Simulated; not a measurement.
Results of a calculation; reference values are marked as such.
All-electron atom: Dy V in [Xe] 4f7 6p1 (not the ground configuration).

Level of theory: scalar-relativistic Kohn-Sham, r2SCAN, spin-polarised, spherical densities, finite nucleus; open shells are filled with parallel spins first (spin-orbit coupling, left out, can overturn this in heavy ions); meta-GGA in the generalised Kohn-Sham scheme; Fermi nuclear charge, rms radius 5.2218 fm (a radial shooting solver on a logarithmic mesh with Libxc functionals).

Energy parts (eV):
total: -330713.73
kinetic: 356779.79
electron-nucleus: -805191.59
Hartree: 124810.84
exchange-correlation: -7112.77

Orbitals (lengths in bohr, moments of r in powers of bohr; <r^-3> diverges for s and p1/2; r(max) is where P^2 peaks; r(90%) holds 90 % of the orbital's charge):
| orbital | occ. | eigenvalue (eV) | r(max) | r(90%) | <r^2> | <r^-3> |
|---|---|---|---|---|---|---|
| 1s up | 1 | -53796.26 | 0.01338 | 0.0382 | 0.0006096 | - |
| 1s down | 1 | -53796.22 | 0.01338 | 0.0382 | 0.0006096 | - |
| 2s up | 1 | -9038.298 | 0.07601 | 0.139 | 0.009520 | - |
| 2s down | 1 | -9038.288 | 0.07601 | 0.139 | 0.009520 | - |
| 2p up | 3 | -8023.885 | 0.06169 | 0.129 | 0.007712 | 12810 |
| 2p down | 3 | -8023.845 | 0.06169 | 0.129 | 0.007712 | 12810 |
| 3s up | 1 | -2078.130 | 0.2153 | 0.344 | 0.06277 | - |
| 3s down | 1 | -2073.907 | 0.2151 | 0.343 | 0.06262 | - |
| 3p up | 3 | -1765.146 | 0.2116 | 0.349 | 0.06313 | 2728 |
| 3p down | 3 | -1760.915 | 0.2114 | 0.348 | 0.06294 | 2738 |
| 3d up | 5 | -1361.920 | 0.1733 | 0.330 | 0.05298 | 363.5 |
| 3d down | 5 | -1358.643 | 0.1731 | 0.330 | 0.05276 | 364.9 |
| 4s up | 1 | -474.5179 | 0.4934 | 0.757 | 0.3140 | - |
| 4s down | 1 | -465.2699 | 0.4932 | 0.757 | 0.3143 | - |
| 4p up | 3 | -370.3396 | 0.5147 | 0.809 | 0.3534 | 617.6 |
| 4p down | 3 | -361.1434 | 0.5145 | 0.810 | 0.3541 | 615.0 |
| 4d up | 5 | -227.7858 | 0.5320 | 0.899 | 0.4175 | 70.18 |
| 4d down | 5 | -218.6157 | 0.5319 | 0.903 | 0.4207 | 69.66 |
| 5s up | 1 | -107.0822 | 1.113 | 1.73 | 1.642 | - |
| 5s down | 1 | -103.2247 | 1.131 | 1.77 | 1.719 | - |
| 5p up | 3 | -79.0393 | 1.236 | 1.97 | 2.100 | 104.1 |
| 5p down | 3 | -76.2917 | 1.259 | 2.01 | 2.189 | 95.68 |
| 4f up | 7 | -71.3566 | 0.5221 | 1.18 | 0.6409 | 11.00 |
| 4f down | 0 | -62.6907 | 0.5249 | 1.24 | 0.6938 | 10.62 |
| 6p up | 1 | -29.4137 | 2.950 | 4.35 | 10.75 | 19.74 |

The highest occupied level is 6p up at -29.414 eV. The configuration is held as typed, so some empty levels lie below it. The spin density at the nucleus is 11.11 e/bohr^3 (1s -0.20, 2s -0.82, 3s -27.40, 4s 7.60, 5s 31.92). Spin moment in Bohr magnetons: 8. The electron density at the nucleus is 7.774e+05 e/bohr^3 (large components only).

The calculation behind this took 0.51 s on one thread (processor not recorded).
